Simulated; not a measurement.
Reaction (cleavage of the Ge–B bond): `C[BH][GeH3]` + `CN[SiH2]F` → `C[N]([GeH3])[SiH2]F` + `BC`

Isolated molecules relaxed with PBE0-D4/def2-TZVP; ΔE leaves out vibrations. CCSD(T)/CBS is the MP2 limit (def2-TZVPP, def2-QZVPP) plus CCSD(T) − MP2 in def2-TZVPP, frozen cores. This one scheme is used for every species. DFT in def2-TZVPP. For Ge outer-core shells are correlated without core-valence functions, which leaves a few kJ/mol of doubt a bond. Scalar relativity is left out up to krypton. Each species was taken in one conformer, which may not be the lowest.

CCSD(T)/CBS gives -3.2 kcal/mol.

(1) Another level gave +0.1 kcal/mol. Which?
A. RPA@PBE/def2-TZVPP
B. LC-ωPBE/def2-TZVPP
C. PBE-D4/def2-TZVPP
D. LDA (SPW92)/def2-TZVPP

Largest T1 diagnostic among the species: 0.012.

Answers

(1) C. PBE-D4 0.1, RPA@PBE/def2-TZVPP -4.8, LC-ωPBE -1.1, LDA (SPW92) 1.1 kcal/mol.

At CCSD(T), def2-SVP lies −1.8 kcal/mol from the extrapolated value and def2-TZVPP −0.9 kcal/mol. The D4 term adds −1.8 kcal/mol with B3LYP and −1.0 kcal/mol with PBE0; it sums over pairs of atoms, weighted by their polarisabilities, and B3LYP, whose exchange is more repulsive, gets the larger term.

B3LYP here is the variant with VWN-RPA as its local correlation; programs differ in this.

CCSD(T)/CBS has its own doubt, a few kJ/mol and more with outer-core shells, so smaller differences from it don't rank the levels.

Wall-clock times of runs on species here (7 to 13 atoms): PBE-D4/def2-TZVPP single point (4 runs), 1.5 to 7 s each on 2 threads, plus one NVIDIA H100 GPU for one of the runs; PBE0-D4/def2-TZVP vibrational analysis (4 runs), 38 s to 3.2 min each on 2 threads, plus one NVIDIA H100 GPU for one of the runs. The processor was AMD EPYC 7R13 (where recorded). Some hosts and some GPUs were shared, so the times are rough. The program was a development build.
